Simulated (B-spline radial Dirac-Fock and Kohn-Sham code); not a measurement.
## How the settings move the core levels of Es³⁺

ΔSCF core binding energies without Breit or QED terms, calculated with a radial atomic solver. Keys: rel is the Hamiltonian (dirac, or spin-free x2c and nr, where L3 and M5 stand for the whole 2p and 3d shells), method is hf or an exchange,correlation pair (spin-unpolarised, also for the hole states), nuc the nuclear model, radius_factor scales its radius, rmax is the box in bohr, h the logarithmic mesh step, order the B-spline order, points the quadrature points per cell, c_factor scales the speed of light, and damp, ndamp, maxit and tol steer the iteration. The run stops when the commutator error falls below 10·tol·max(1, Z/10), or the numerical noise floor, and the energy has settled to about 1e-8 Ha; the virial ratio is −V/T.

Base input:

```json
{"items": [{"Z": 99, "q": 3, "cfg": [[1, 0, 2], [2, 0, 2], [2, 1, 6], [3, 0, 2], [3, 1, 6], [3, 2, 10], [4, 0, 2], [4, 1, 6], [4, 2, 10], [4, 3, 14], [5, 0, 2], [5, 1, 6], [5, 2, 10], [5, 3, 10], [6, 0, 2], [6, 1, 6]], "A": 252, "rrms": 5.8505, "do": "settings", "holes": ["K", "L3", "M5"],
  "settings": [{"rel": "dirac", "method": "hf", "nuc": "fermi", "radius_factor": 1.0, "rmax": 45.0, "h": 0.3, "order": 8, "points": 10, "c_factor": 1.0, "maxit": 60, "damp": 0.5, "ndamp": 3, "tol": 1e-08}]}]}
```

The ground state converged in 11 iterations, with total energy -33951.32844 Ha, virial ratio 1.78304 and highest orbital energy -40.60 eV. ΔSCF binding energies: K (1s) 139385.7 eV, L3 (2p3/2) 20494.9 eV, M5 (3d5/2) 4415.9 eV.

Changes from the base run:

```tsv
changed setting	Δ total energy (Ha)	Δ K (eV)	Δ L3 (eV)	Δ M5 (eV)	iterations
order = 5	+0.02598	+0.02	+0.03	+0.03	11
damp = 0.0	0.00000	0.00	0.00	0.00	13
h = 0.5	+2.22108	+3.94	+3.53	+4.16	11
nuc = "sphere"; c_factor = 2.0; damp = 0.0	+2736.86884	-17521.36	-186.52	+102.39	13
method = "pbe,pbe"	-16.60105	+108.58	-62.72	-32.86	10
rel = "x2c"; radius_factor = 0.5; tol = 0.0001	?	?	?	?	?
rel = "x2c"	+121.51232	-170.80	+1494.37	+101.56	11
```

Question: What does the change rel = "x2c"; radius_factor = 0.5; tol = 0.0001 do?

Answer: The total energy moves by +99.24413 Ha and the binding energies by K +65.21 eV, L3 +1493.21 eV, M5 +101.22 eV; the run takes 10 iterations.
